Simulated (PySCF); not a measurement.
Run record: excited-state job, `N#[C][Ge]([C]#N)([C]#N)[C]#N`.

Computed with TDDFT PBE0/def2-SVPD, vertical, gas phase, core orbitals frozen in the response (PySCF 2.14.0, density-fitted response routines). Geometry: GFN2-xTB. The input is one job of a driver script: a line of settings, then coordinates in Å.

Input:
```
{"job": {"kind": "uv", "xc": "PBE0", "basis": "def2-SVPD", "nstates": 8, "ntriplets": 3}, "charge": 0, "multiplicity": 1}
N      0.158416    -2.310988    -2.008530
C      0.099522    -1.450066    -1.260086
Ge     0.001564     0.000890    -0.002797
C      1.730014     0.278254     0.791594
N      2.756358     0.441797     1.265629
C     -1.271504    -0.424312     1.373392
N     -2.026871    -0.676082     2.192460
C     -0.551930     1.599065    -0.916185
N     -0.882008     2.547435    -1.460657
```

Output:
```
coarse grid: 48616 points
cycle   1  E = -2446.9118746985  dE =  6.982e-01  |g| = 9.335e-01  |ddm| = 4.941e+00
cycle   2  E = -2445.7839713736  dE =  1.128e+00  |g| = 2.405e+00  |ddm| = 3.612e+00
cycle   3  E = -2447.1079128949  dE = -1.324e+00  |g| = 2.534e-01  |ddm| = 2.467e+00
cycle   4  E = -2447.1162618189  dE = -8.349e-03  |g| = 8.231e-02  |ddm| = 3.936e-01
cycle   5  E = -2447.1174943657  dE = -1.233e-03  |g| = 4.147e-03  |ddm| = 7.485e-02
cycle   6  E = -2447.1174986509  dE = -4.285e-06  |g| = 9.269e-04  |ddm| = 1.126e-02
final grid: 101840 points
cycle   7  E = -2447.1175134437  dE =  6.679e-07  |g| = 1.992e-03  |ddm| = 4.060e-03
cycle   8  E = -2447.1175076850  dE =  5.759e-06  |g| = 5.474e-03  |ddm| = 6.133e-03
cycle   9  E = -2447.1175143581  dE = -6.673e-06  |g| = 1.749e-04  |ddm| = 4.348e-03
cycle  10  E = -2447.1175143662  dE = -8.165e-09  |g| = 4.142e-05  |ddm| = 2.967e-04
cycle  11  E = -2447.1175143665  dE = -2.392e-10  |g| = 1.446e-05  |ddm| = 4.679e-05
converged SCF energy = -2447.1175143665

Static polarisability (au): isotropic 81.716, principal 81.577 81.710 81.860

Singlet excitations
state   eV       nm        f      main configurations
  1   6.8761    180.3   0.00000   H-3->L 0.27, H-4->L+1 0.22, H-5->L+2 0.22
  2   6.9693    177.9   0.00000   H-3->L+1 0.16, H-1->L+1 0.15, H-4->L 0.14
  3   6.9707    177.9   0.00000   H-3->L+2 0.16, H-5->L 0.14, H-1->L+2 0.14
  4   6.9723    177.8   0.00000   H-5->L+1 0.16, H-4->L+2 0.16, H-2->L+1 0.09
  5   7.1274    174.0   0.00000   H-5->L+2 0.28, H-1->L 0.21, H-4->L+1 0.15
  6   7.1282    173.9   0.00000   H-3->L 0.29, H->L+2 0.17, H-4->L+1 0.14
  7   7.1814    172.6   0.00000   H-5->L+1 0.23, H-4->L+2 0.22, H-7->L 0.20
  8   7.1818    172.6   0.00000   H-3->L+2 0.23, H-5->L 0.19, H-6->L+1 0.11

Triplet excitations (Tamm-Dancoff, eV): 5.7860 5.7865 5.7869
```

The SCF starts on a coarse grid where the log names one; the energy can jump when the final grid takes over, and dE then counts from the start density on the new grid. H and L stand for HOMO and LUMO; the number after each pair is its weight.

How does the lowest singlet excitation compare with the HOMO–LUMO gap?

HOMO -11.47 eV and LUMO -2.77 eV give a gap of 8.70 eV; S1 at 6.88 eV lies 1.82 eV below it.

Give S1 in cm⁻¹ and kJ/mol.

6.8761 eV × 8065.54 = 55459 cm⁻¹; × 96.485 = 663.4 kJ/mol.

Summary of the converged run: HOMO -11.47 eV, LUMO -2.77 eV; lowest singlet 6.88 eV; lowest triplet 5.79 eV (Tamm–Dancoff); mean polarisability 81.7 au.

 The PBE0/def2-SVPD calculation is non-relativistic and has no spin–orbit coupling, an omission that weighs most on germanium.

Time: 35 s wall. Hardware: one thread of an Arm Neoverse V2, on a shared host.
Labels such as C1 count atoms from 1, the log's own numbers from 0.
